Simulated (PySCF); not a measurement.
Consider `C#CCP(N)C1CC1` (C6H10NP). Optimised structure (Å), atoms numbered from 1:
```
C     3.7114   -0.9350    0.3845
C     2.7449   -0.2280    0.3486
C     1.5459    0.5695    0.3169
P     0.1714   -0.2974    1.2507
N    -0.0534   -1.5405    0.0779
C    -1.1771    0.8436    0.7128
C    -1.6761    0.8745   -0.6996
C    -2.5421    0.3180    0.3840
H     4.5779   -1.5254    0.4100
H     1.7268    1.5356    0.7952
H     1.2154    0.7235   -0.7150
H     0.8416   -1.9852   -0.1097
H    -0.6824   -2.2577    0.4275
H    -1.1415    1.7828    1.2572
H    -1.9345    1.8287   -1.1350
H    -1.2466    0.1703   -1.3962
H    -3.4022    0.8859    0.7081
H    -2.6970   -0.7505    0.3989
```

These are calculated values, M06-2X/ma-def2-SVP in PySCF (grid level 3) at geometries from GFN2-xTB. The prefix ma- adds one diffuse s and one diffuse p function on all atoms but H. Zero-point and thermal terms (298.15 K, 1 bar) come from unscaled GFN2-xTB harmonic frequencies, with soft modes damped to free rotors in the entropy.

(1) Rank these of its positions by gas-phase deprotonation enthalpy, most acidic first.
A. C7 (methylene carbon)
B. C3 (propargylic carbon)
C. C6 (methine carbon)

Not ranked, since the method can't order them against a listed neighbour: N5 (1531 kJ/mol), C1 (1535 kJ/mol).

(2) For C6 (methine carbon), what are ΔE (electronic) and ΔG(298 K) of the loss of the proton?

(3) Of those listed, which site of deprotonation is favoured in chloroform (IEF-PCM), and by how much?

Answers

(1) B (1531 kJ/mol), C (1617 kJ/mol), A (1648 kJ/mol).

(2) ΔE = 1650 and ΔG = 1583 kJ/mol, beside ΔH = 1617 kJ/mol. The product is `C#CCP(N)[C-]1CC1`.

(3) C3 (propargylic carbon), by 85 kJ/mol over C6 (methine carbon); the gas phase favours the same one.

Known limits: ma-def2-SVP is a small basis, whose errors can reach tens of kJ/mol; the order of C3 and N5, of N5 and C1 is undecided: the gaps lie inside the method's error (some 20 kJ/mol, one structure a species).

Timing: the PySCF run behind this (18 atoms in its input) needed 14 min of wall time on one thread of Intel Xeon Platinum 8259CL, with a peak memory of 0.82 GiB. The host was shared with other jobs, which can slow a run.
